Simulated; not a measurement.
Program: an electronic-structure code. Geometries: PBE0-D4/def2-TZVP. ΔE: electronic, gas phase. CCSD(T)/CBS adds triple-zeta CCSD(T) − MP2 to the extrapolated MP2 energy (def2 sets, frozen cores). Elements past krypton have def2 core potentials. For W outer-core shells are correlated without core-valence functions, which leaves a few kJ/mol of doubt a bond. Each species was taken in one conformer, which may not be the lowest.

Reaction (substitution at a C–C bond): `CCC(Cl)Cl` + `C[O][W](=[NH])(=[NH])[OH]` → `C[O][W](=[NH])(=[NH])[O]C` + `CC(Cl)Cl`

```json
{"species": "`CCC(Cl)Cl`", "HF/def2-SVP energy (Eh)": "-1035.71741"}
{"species": "`C[O][W](=[NH])(=[NH])[OH]`", "HF/def2-SVP energy (Eh)": "-366.19190"}
{"species": "`C[O][W](=[NH])(=[NH])[O]C`", "HF/def2-SVP energy (Eh)": "-405.18706"}
{"species": "`CC(Cl)Cl`", "HF/def2-SVP energy (Eh)": "-996.71013"}
```

(1) Work out ΔE.

Largest T1 diagnostic among the species: 0.020.

## Answers

(1) ΔE = (-405.18706) + (-996.71013) − (-1035.71741) − (-366.19190) = 0.01212 Eh = +7.6 kcal/mol. CCSD(T)/CBS gives +12.3 kcal/mol.

Leaving LDA and LC-ωPBE aside and taking each functional with its dispersion term where it has one, the values, not all of them listed here, spread over 2.7 kcal/mol, from BLYP-D4 to PBE-QIDH. LDA lies +1.7 kcal/mol from PBE without D4. From BLYP to BHLYP (50 % exact exchange), in def2-TZVPP and without D4, ΔE moves by +1.3 kcal/mol. At CCSD(T), def2-SVP lies −2.4 kcal/mol from the extrapolated value and def2-TZVPP −0.8 kcal/mol.

Wall-clock times of runs on species here (8 to 15 atoms): BLYP-D4/def2-TZVPP single point (4 runs), 2.1 to 2.5 s each on 2 to 4 threads, plus one NVIDIA H100 GPU for one of the runs; PBE0-D4/def2-TZVP vibrational analysis (4 runs), 2 to 3.4 min each on 2 to 4 threads, plus one NVIDIA H100 GPU for one of the runs. They ran on Arm Neoverse V1 or Arm Neoverse V2 (where recorded). Some hosts and some GPUs were shared, so the times are rough. The program was a development build.
